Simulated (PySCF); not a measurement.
Electron correlation in At⁺ (astatine, charge +1)

[Xe] 4f14 5d10 6s1 6p4 7s1, high-spin 5P determinant (an excited configuration). All numbers are calculated (PySCF 2.14, scalar relativity through the core potential, in aug-cc-pVTZ-PP with one added diffuse shell each of d, f type with ECP60MDF (6s5p5d3f, 67 functions)). Frozen: 5s2 5p6 5d10; 6 electrons correlated.

| level | correlation energy (mhartree) |
| --- | --- |
| CCSD | -121.75 |
| (T) | -58.68 |
| CCSD(T) | -180.43 |

Diagnostics: T1 = 0.064, D1 = 0.2159, largest double amplitude 1.150.

Spin-orbit coupling is strong in this species (close to jj coupling), so the high-spin LS determinant is a model state, not a physical level. The outer electron is Rydberg-like, and this basis confines it to a smaller radius and binds it less than a complete one would. T1 exceeds 0.03, a sign that the reference determinant is poor. A double-excitation amplitude exceeds 0.15, a sign of near-degeneracy.

Cost of the coupled-cluster step: of the order of 14 core-seconds, for 6 correlated electrons.

Spin-orbit coupling is strong in this species, so the high-spin LS determinant is a model state.
